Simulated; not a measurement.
## Reading a saddle point

A first-order saddle point of CH$_{6}$F$_{2}$OSi, closed shell, PBE0-D4/def2-TZVP, with one imaginary mode of 1242i cm⁻¹:

```json
{"atom": "Si1", "x (Å)": "-0.4901", "y (Å)": "0.7027", "z (Å)": "-1.0085"}
{"atom": "H2", "x (Å)": "1.1739", "y (Å)": "0.9238", "z (Å)": "-1.3673"}
{"atom": "F3", "x (Å)": "-0.5884", "y (Å)": "-0.3614", "z (Å)": "-2.1929"}
{"atom": "F4", "x (Å)": "-1.8790", "y (Å)": "0.3481", "z (Å)": "-0.2508"}
{"atom": "H5", "x (Å)": "-0.7671", "y (Å)": "2.1178", "z (Å)": "-1.3150"}
{"atom": "H6", "x (Å)": "1.2668", "y (Å)": "0.3771", "z (Å)": "-0.3556"}
{"atom": "O7", "x (Å)": "0.4693", "y (Å)": "0.1637", "z (Å)": "0.3955"}
{"atom": "C8", "x (Å)": "0.2490", "y (Å)": "-0.8811", "z (Å)": "1.3478"}
{"atom": "H9", "x (Å)": "0.5101", "y (Å)": "-1.8461", "z (Å)": "0.9121"}
{"atom": "H10", "x (Å)": "0.8628", "y (Å)": "-0.6794", "z (Å)": "2.2244"}
{"atom": "H11", "x (Å)": "-0.8069", "y (Å)": "-0.8652", "z (Å)": "1.6105"}
```

Program: an electronic-structure code. Basis: def2-TZVPP and def2-QZVPP. Cores are frozen in the correlated methods. Extrapolation: Hartree–Fock as exp(−7.88 √X), correlation as X^−2.97.

(1) Which contacts change along the imaginary mode, and what lies on either side? (Judge from chemistry; the calculation decides.)

(2) Which side is lower, and how far does the saddle lie above each? (Judge from chemistry; the value comes from the calculation.)

T1 diagnostic: at most 0.012.

Answers

(1) The calculation gives: The step is SiH₂F₂ ([F][SiH2][F]) + CH₄O ([CH3][OH]) → CH₄F₂OSi ([CH3][O][SiH]([F])[F]) + H₂, with the molecules in contact on both sides. Shortening one way: Si1–O7, H2–H6; lengthening the same way: Si1–H2, H6–O7.
```tsv
pair	one side (Å)	saddle (Å)	other side (Å)
Si1–O7	2.90	1.78	1.61
H2–H6	3.22	1.15	0.75
Si1–H2	1.47	1.72	4.61
H6–O7	0.96	1.12	2.60
```

(2) By the calculation: The side with Si1–O7, H2–H6 short is lower by 22.12 kcal/mol; the saddle lies 53.40 kcal/mol above it and 31.28 kcal/mol above the other (CCSD(T) at an estimated basis limit (MP2 extrapolated from triple and quadruple zeta, plus CCSD(T) − MP2 in triple zeta); electronic energies).

Labels in which every atom is bracketed show which atoms are joined, not bond orders.

For scale, one of the runs: CCSD(T)/def2-TZVPP, 250 basis functions, launched by `dft run in.yaml --threads 8 --pin off --events-out ev --progress --plain --max-ram 19148MiB`. The run took 29 s on 8 CPU threads of an Intel Xeon 6975P-C (shared host), with 6 GiB of host memory at its peak.
